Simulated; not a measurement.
Someone proposes this structure and relaxes it. B(Me)3 (intended: SMILES CB(C)C), torsions set: C2-B1-C6-H7 = 90 deg, C2-B1-C10-H11 = 60 deg.

```xyz
13

B     -0.0063    -0.0091    -0.0104
C      1.5115    -0.1624    -0.4131
H      1.8931    -1.1631    -0.2178
H      2.1097     0.5099     0.2037
H      1.7252     0.0852    -1.4503
C     -0.5419    -0.6692     1.3194
H     -0.4375     0.0451     2.1370
H      0.0423    -1.5399     1.6113
H     -1.5886    -0.9611     1.2822
C     -0.9890     0.7944    -0.9478
H     -1.0817     0.3899    -1.9531
H     -0.6483     1.8259    -1.0423
H     -1.9882     0.8543    -0.5184
```
Charge 0, spin multiplicity 1.

Problem. Describe the outcome of relaxing it with PBE0/def2-TZVP, restricted.

Solution. After 17 energy evaluations the energy has fallen by 1.31 kcal/mol and the intended bonds are there. The end point (C1): minimum. The set torsions now read 108, 79°.

Final geometry:
Bond lengths (Å): B1–C2 1.569, B1–C6 1.570, B1–C10 1.569, C2–H3 1.095, C2–H4 1.100, C2–H5 1.092, C6–H7 1.099, C6–H8 1.092, C6–H9 1.096, C10–H11 1.101, C10–H12 1.094, C10–H13 1.092; angles (°): C2–B1–C6 120.3, C2–B1–C10 120.1, C6–B1–C10 119.6, B1–C2–H3 112.5, B1–C2–H4 107.2, B1–C2–H5 115.1, H3–C2–H4 105.0, H3–C2–H5 109.2, H4–C2–H5 107.1, B1–C6–H7 107.8, B1–C6–H8 115.4, B1–C6–H9 111.7, H7–C6–H8 107.6, H7–C6–H9 104.8, H8–C6–H9 108.9, B1–C10–H11 106.5, B1–C10–H12 113.0, B1–C10–H13 115.2, H11–C10–H12 105.2, H11–C10–H13 106.9, H12–C10–H13 109.4.

Bonds are judged by distance (1.2 times the sum of covalent radii, 1.32 for bridging hydrogen, 1.5 where pieces are held stiffly; atoms across a flat four-ring of two O, N, S or halogen bridges, and doubly bridged s-block atoms, are not joined).

The first relaxation and Hessian took about 5 core-minutes (a rough figure).
